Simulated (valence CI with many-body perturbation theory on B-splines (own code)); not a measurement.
**Forbidden lines of Fm XVIII**

Method: relativistic CI+MBPT: five valence electrons over a frozen Dirac-Fock core [Xe] 4f14 5d10, a basis of 7 s, 7 p, 7 d, 7 f, 4 g, 2 h functions for each j, with the one-electron correlation potential Σ1, the two-electron term Σ2, the three-electron term Σ3, Breit, model QED; selected CI, second order for the rest, scaled by the run's own slope (own B-spline code, finite nucleus).

No measured spectrum was set against this ion. As an estimate, terms of the open shell hold to a few per cent of their energy, and close levels can change places; configurations with another count of f electrons can be misplaced by thousands of cm⁻¹. Among the levels kept, up to 1500 cm⁻¹ of a level comes from second order outside the variational space, and about a tenth of that is noise between levels of different J, which matters for small intervals.

Lines 1 to 50 of 120 in falling wavelength, among levels below 37.285 eV, chosen from the decays that carry over 1 % of a level's rate. Wavelengths and rates use the calculated energies, so an error of 2000 cm⁻¹ moves a line at 27050 Å by 54 % and its rate by three times that or more. Weak lines are less certain than strong ones. Lines between different terms over intervals too small for the method are left out, as are lines whose strength nearly cancels. Where a level lies close to another of its J and parity, the split of strength between their lines is uncertain.

Levels are named by their leading jj configuration (3d3/2^4 stands for four electrons in 3d with j = 3/2), which in mixed levels can hold well under half, so a name can repeat and another be missing. Letters in brackets count levels of one name in rising energy.

```tsv
λ vac (Å)	Upper	Lower	Type	A (s⁻¹)	Branch %
27050	(5f5/2^2 5f7/2 6s^2) J=7/2 [a]	(5f5/2^2 5f7/2 6s^2) J=5/2 [a]	M1	6.18e-01	1.4
19340	(5f5/2^2 5f7/2 6s^2) J=3/2 [b]	(5f5/2^2 5f7/2 6s^2) J=5/2 [b]	M1	1.23e+00	1.2
16370	(5f5/2^2 5f7/2 6s^2) J=7/2 [a]	(5f5/2^2 5f7/2 6s^2) J=9/2	M1	3.13e+00	7.1
15840	(5f5/2^2 6s^2 6p1/2) J=5/2	(5f5/2^2 5f7/2 6s^2) J=5/2 [a]	M1	9.33e-01	1.2
12680	(5f5/2^2 6s^2 6p1/2) J=1/2	(5f5/2^2 5f7/2 6s^2) J=3/2 [b]	M1	6.28e+00	14.3
11430	(5f5/2^2 5f7/2 6s^2) J=5/2 [a]	(5f5/2^3 6s^2) J=5/2	M1	1.07e+00	1.1
10990	(5f5/2 5f7/2 6s^2 6p1/2) J=9/2 [b]	(5f5/2^2 5f7/2 6s^2) J=11/2 [b]	M1	2.64e+00	1.6
10520	(5f5/2^2 6s^2 6p1/2) J=3/2	(5f5/2^2 5f7/2 6s^2) J=3/2 [a]	M1	5.59e+00	19.1
10320	(5f5/2 5f7/2 6s^2 6p1/2) J=9/2 [b]	(5f5/2^2 5f7/2 6s^2) J=7/2 [b]	M1	4.51e+00	2.8
10060	(5f5/2^2 5f7/2 6s^2) J=5/2 [b]	(5f5/2^2 6s^2 6p1/2) J=5/2	M1	4.52e+00	2.4
9813	(5f5/2^2 6s^2 6p1/2) J=3/2	(5f5/2^2 5f7/2 6s^2) J=5/2 [a]	M1	4.10e+00	14.0
9796	(5f5/2^2 5f7/2 6s^2) J=15/2	(5f5/2^2 5f7/2 6s^2) J=13/2	M1	2.02e+01	100.0
9641	(5f5/2^2 5f7/2 6s^2) J=9/2	(5f5/2^2 5f7/2 6s^2) J=11/2 [a]	M1	6.70e+00	3.4
9637	(5f5/2 5f7/2^2 6s^2) J=15/2	(5f5/2 5f7/2^2 6s^2) J=13/2 [a]	M1	7.76e+00	3.3
9580	(5f5/2^3 6s^2) J=5/2	(5f5/2^3 6s^2) J=3/2	M1	5.88e-01	99.3
9327	(5f5/2^2 6s^2 6p1/2) J=7/2	(5f5/2^3 6s^2) J=5/2	M1	6.65e-02	2.7
9284	(5f5/2^2 6s^2 6p1/2) J=1/2	(5f5/2^2 5f7/2 6s^2) J=1/2	M1	1.59e+00	3.6
9061	(5f5/2^2 5f7/2 6s^2) J=7/2 [b]	(5f5/2^2 5f7/2 6s^2) J=5/2 [a]	M1	8.83e+00	4.8
8903	(5f5/2^2 5f7/2 6s^2) J=3/2 [b]	(5f5/2^2 6s^2 6p1/2) J=3/2	M1	1.39e+00	1.4
8888	(5f5/2^2 5f7/2 6s^2) J=11/2 [b]	(5f5/2^2 5f7/2 6s^2) J=13/2	M1	3.33e+00	2.2
8598	(5f5/2 5f7/2^2 6s^2) J=3/2 [a]	(5f5/2^2 5f7/2 6s^2) J=5/2 [b]	M1	8.52e+00	2.1
8441	(5f5/2 5f7/2^2 6s^2) J=11/2 [a]	(5f5/2 5f7/2^2 6s^2) J=13/2 [a]	M1	3.43e+00	1.4
8035	(5f5/2^2 5f7/2 6s^2) J=7/2 [a]	(5f5/2^3 6s^2) J=5/2	M1	3.86e+00	8.8
7964	(5f5/2^2 5f7/2 6s^2) J=5/2 [b]	(5f5/2^2 5f7/2 6s^2) J=7/2 [a]	M1	2.49e+00	1.3
7596	(5f5/2^2 5f7/2 6s^2) J=13/2	(5f5/2^2 5f7/2 6s^2) J=11/2 [a]	M1	7.06e+01	100.0
7223	(5f5/2^2 6s^2 6p1/2) J=7/2	(5f5/2^2 6s^2 6p1/2) J=9/2	M1	1.09e+00	44.6
7188	(5f5/2 5f7/2 6s^2 6p1/2) J=5/2 [a]	(5f5/2^2 5f7/2 6s^2) J=7/2 [b]	M1	4.51e+00	3.7
7121	(5f5/2^2 5f7/2 6s^2) J=11/2 [b]	(5f5/2^2 5f7/2 6s^2) J=9/2	M1	1.02e+01	6.6
6915	(5f5/2 5f7/2 6s^2 6p1/2) J=9/2 [a]	(5f5/2^2 6s^2 6p1/2) J=7/2	M1	4.26e+01	35.8
6776	(5f5/2 5f7/2 6s^2 6p1/2) J=5/2 [a]	(5f5/2^2 6s^2 6p1/2) J=3/2	M1	4.23e+01	34.6
6640	(5f5/2^2 6s^2 6p1/2) J=5/2	(5f5/2^3 6s^2) J=5/2	M1	3.62e+00	4.6
6635	(5f5/2 5f7/2^2 6s^2) J=9/2 [a]	(5f5/2^2 5f7/2 6s^2) J=7/2 [b]	M1	3.41e+01	8.5
6423	(5f5/2^2 5f7/2 6s^2) J=7/2 [a]	(5f5/2^2 6s^2 6p1/2) J=9/2	M1	1.41e+00	3.2
6305	(5f5/2 5f7/2 6s^2 6p1/2) J=7/2 [a]	(5f5/2^2 6s^2 6p1/2) J=5/2	M1	1.28e+01	10.5
6226	(5f5/2 5f7/2^2 6s^2) J=7/2 [a]	(5f5/2^2 5f7/2 6s^2) J=7/2 [b]	M1	1.01e+01	3.2
5872	(5f5/2 5f7/2 6s^2 6p1/2) J=9/2 [b]	(5f5/2^2 5f7/2 6s^2) J=7/2 [a]	M1	1.11e+01	6.9
5699	(5f5/2 5f7/2^2 6s^2) J=13/2 [a]	(5f5/2^2 5f7/2 6s^2) J=13/2	M1	3.68e+01	8.7
5645	(5f5/2 5f7/2^2 6s^2) J=15/2	(5f5/2^2 5f7/2 6s^2) J=15/2	M1	8.36e+01	35.5
5602	(5f5/2^2 5f7/2 6s^2) J=1/2	(5f5/2^2 5f7/2 6s^2) J=3/2 [a]	M1	2.19e+01	8.5
5511	(5f5/2 5f7/2^2 6s^2) J=11/2 [a]	(5f5/2^2 5f7/2 6s^2) J=11/2 [b]	M1	9.69e+00	4.0
5366	(5f5/2 5f7/2 6s^2 6p1/2) J=5/2 [a]	(5f5/2^2 6s^2 6p1/2) J=5/2	M1	1.03e+01	8.5
5333	(5f5/2 5f7/2 6s^2 6p1/2) J=9/2 [b]	(5f5/2^2 6s^2 6p1/2) J=7/2	M1	1.52e+01	9.4
5306	(5f5/2 5f7/2 6s^2 6p1/2) J=9/2 [a]	(5f5/2^2 5f7/2 6s^2) J=9/2	M1	1.72e+01	14.4
5280	(5f5/2^2 6s^2 6p1/2) J=3/2	(5f5/2^3 6s^2) J=5/2	M1	1.45e+01	49.8
5230	(5f5/2^2 6s^2 6p1/2) J=1/2	(5f5/2^2 6s^2 6p1/2) J=3/2	M1	1.56e+01	35.6
5212	(5f5/2^2 5f7/2 6s^2) J=5/2 [a]	(5f5/2^3 6s^2) J=3/2	M1	9.82e+01	98.7
5055	(5f5/2^2 5f7/2 6s^2) J=7/2 [b]	(5f5/2^3 6s^2) J=5/2	M1	1.65e+02	89.7
5032	(5f5/2 5f7/2 6s^2 6p1/2) J=9/2 [c]	(5f5/2^2 5f7/2 6s^2) J=7/2 [b]	M1	5.36e+01	15.6
5032	(5f5/2^2 5f7/2 6s^2) J=3/2 [a]	(5f5/2^3 6s^2) J=3/2	M1	1.28e+02	99.4
5014	(5f5/2^2 5f7/2 6s^2) J=11/2 [a]	(5f5/2^3 6s^2) J=9/2	M1	2.67e+02	100.0
```

The calculation behind this took 23 min of wall time on one thread of Intel Xeon at 2.3 GHz. The host was shared with other jobs.
